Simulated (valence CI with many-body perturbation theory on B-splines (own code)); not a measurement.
## Rf64+: calculated level list

Method: relativistic CI+MBPT: four valence electrons over a frozen Dirac-Fock core [Kr], a basis of 7 s, 7 p, 8 d, 6 f, 4 g, 1 h functions for each j, with the one-electron correlation potential Σ1 (screened to all orders), the two-electron term Σ2, the three-electron term Σ3, Breit, model QED; selected single and double excitations, second order for the rest, scaled by the run's own slope (own B-spline code, finite nucleus).

The last digits are not significant, and no measured levels were compared; by estimate large intervals hold to a few tenths of a per cent, small ones and those within an open d or f shell to about a per cent. The list stops below the first excitations out of the core. Only levels of the ground parity were solved; by the run's estimate the other parity begins above the list, which can be wrong where configurations are misplaced.

Levels 1 to 14 of 14, with energies above the lowest level, (4d3/2^4) J=0. "Leading %" is the weight of the configuration and term that name the level; weights of strongly mixed levels are sums over their largest components and can fall short, so below about 35 % the name and the second component can differ from the true leading terms, or belong to a minority configuration. In the jj column 3d3/2^4 stands for four electrons in 3d with j = 3/2. Lifetimes count E1, E2, E3, M1 and M2 decay at the calculated energies, and are blank where another channel may lead or the interval is too uncertain; long ones can be off by a factor of two.

| No. | Configuration | Term | J | E (cm⁻¹) | Leading % | Second component | Lifetime | g | Leading jj |
| --- | --- | --- | --- | --- | --- | --- | --- | --- | --- |
| 1 | 4d⁴ | ³P | 0 | 0 | 62 | 22 % 4d⁴ ⁵D |  |  | 4d3/2^4 (100 %) |
| 2 | 4d⁴ | ⁵D | 1 | 832910 | 52 | 48 % 4d⁴ ³P | 76.5 ns | 1.491 | 4d3/2^3 4d5/2 (100 %) |
| 3 | 4d⁴ | ¹G | 4 | 897060 | 27 | 27 % 4d⁴ ³F |  | 1.046 | 4d3/2^3 4d5/2 (100 %) |
| 4 | 4d⁴ | ⁵D | 2 | 916880 | 22 | 22 % 4d⁴ ¹D | 32.4 μs | 1.164 | 4d3/2^3 4d5/2 (99 %) |
| 5 | 4d⁴ | ³F | 3 | 931060 | 32 | 20 % 4d⁴ ³G |  | 1.085 | 4d3/2^3 4d5/2 (99 %) |
| 6 | 4d⁴ | ⁵D | 2 | 1706900 | 62 | 15 % 4d⁴ ³P | 47.4 ns | 1.353 | 4d3/2^2 4d5/2^2 (99 %) |
| 7 | 4d⁴ | ⁵D | 0 | 1711300 | 68 | 25 % 4d⁴ ¹S | 37.0 ns |  | 4d3/2^2 4d5/2^2 (100 %) |
| 8 | 4d⁴ | ³H | 4 | 1729300 | 41 | 30 % 4d⁴ ⁵D | 76.3 ns | 1.127 | 4d3/2^2 4d5/2^2 (100 %) |
| 9 | 4d⁴ | ⁵D | 3 | 1737200 | 47 | 25 % 4d⁴ ³G | 76.6 ns | 1.195 | 4d3/2^2 4d5/2^2 (99 %) |
| 10 | 4d⁴ | ³H | 5 | 1756700 | 65 | 35 % 4d⁴ ³G | 162 ns | 1.081 | 4d3/2^2 4d5/2^2 (100 %) |
| 11 | 4d⁴ | ¹I | 6 | 1774800 | 57 | 43 % 4d⁴ ³H |  | 1.060 | 4d3/2^2 4d5/2^2 (100 %) |
| 12 | 4d⁴ | ³D | 1 | 1784600 | 47 | 37 % 4d⁴ ³P | 88.6 ns | 1.015 | 4d3/2^2 4d5/2^2 (99 %) |
| 13 | 4d⁴ | ³F | 3 | 1794600 | 45 | 25 % 4d⁴ ³G | 128 ns | 1.032 | 4d3/2^2 4d5/2^2 (100 %) |
| 14 | 4d⁴ | ³G | 4 | 1804000 | 49 | 42 % 4d⁴ ¹G | 410 ns | 1.031 | 4d3/2^2 4d5/2^2 (100 %) |

The ionisation energy to 4d³ ²D3/2 of the next ion comes out as 4490.8 eV (NIST: 4489 ± 24 eV (theoretical)). All 14 levels together are meant to be complete up to 1809100 cm⁻¹.

Timing: the calculation behind this took 47 s on one thread of Arm Neoverse V1. The host was shared, so the time is rough.
